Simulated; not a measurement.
Reaction (isomerisation): `C=C(O)B([SiH3])Cl` → `BC(C=O)[SiH2]Cl`

Calculated with an electronic-structure code (gas phase, PBE0-D4/def2-TZVP geometries, no zero-point term in ΔE). CBS: MP2 limit from def2 TZ/QZ plus the TZ coupled-cluster correction, frozen cores. Functionals use def2-TZVPP. One conformer a species, not always the lowest.

`C=C(O)B([SiH3])Cl`:

Cartesian coordinates in Å:
```
C -0.214 2.185 -0.265
C -0.371 0.862 -0.138
O -1.581 0.237 -0.224
B 0.797 -0.132 0.120
Si 0.450 -2.117 0.284
Cl 2.429 0.481 0.268
H 0.773 2.619 -0.186
H -1.047 2.858 -0.447
H -2.275 0.884 -0.385
H -0.490 -2.377 1.411
H -0.177 -2.627 -0.967
H 1.707 -2.873 0.529
```

`BC(C=O)[SiH2]Cl`:

```xyz
12

B    -0.895   -1.304   -0.508
C    -0.562    0.114    0.010
C    -0.473    0.269    1.500
O     0.171   -0.447    2.216
Si    1.142    0.526   -0.720
Cl    1.676    2.395   -0.060
H    -0.746   -2.254    0.196
H    -1.270   -1.439   -1.636
H    -1.193    0.885   -0.450
H    -1.057    1.115    1.918
H     1.039    0.575   -2.194
H     2.169   -0.435   -0.272
```

CCSD(T)/CBS gives -12.2 kcal/mol.

(1) Another level gave -13.9 kcal/mol. Which?
A. ωB97M-V/def2-TZVPP
B. PBE/def2-TZVPP
C. PBE0/def2-TZVPP
D. HF/def2-TZVPP

Largest T1 diagnostic among the species: 0.014.

Answers

(1) A. ωB97M-V -13.9, PBE0 -10.5, PBE -8.5, HF/def2-TZVPP -17.4 kcal/mol.

From PBE to PBE0 (25 % exact exchange), in def2-TZVPP and without D4, ΔE moves by −2.0 kcal/mol. In def2-TZVPP, CCSD(T) changes the Hartree–Fock value by +5.2 kcal/mol (the triples alone add +0.9 kcal/mol) and MP2 changes it by +2.5 kcal/mol.

CCSD(T)/CBS has its own doubt, a few kJ/mol and more with outer-core shells, so smaller differences from it don't rank the levels.

Wall times of runs on species here (12 atoms): PBE0-D4/def2-TZVPP single point (2 runs), 4.1 to 5 s each; wB97M-V/def2-TZVPP single point (2 runs), 15 to 19 s each; PBE0-D4/def2-TZVP relaxation (2 runs), 40 to 72 s each; CCSD(T)/def2-TZVPP single point (2 runs), 5.1 to 6.5 min each. They ran on 4 threads of Arm Neoverse V1 or Arm Neoverse V2. The hosts were shared, and the program was a development build.
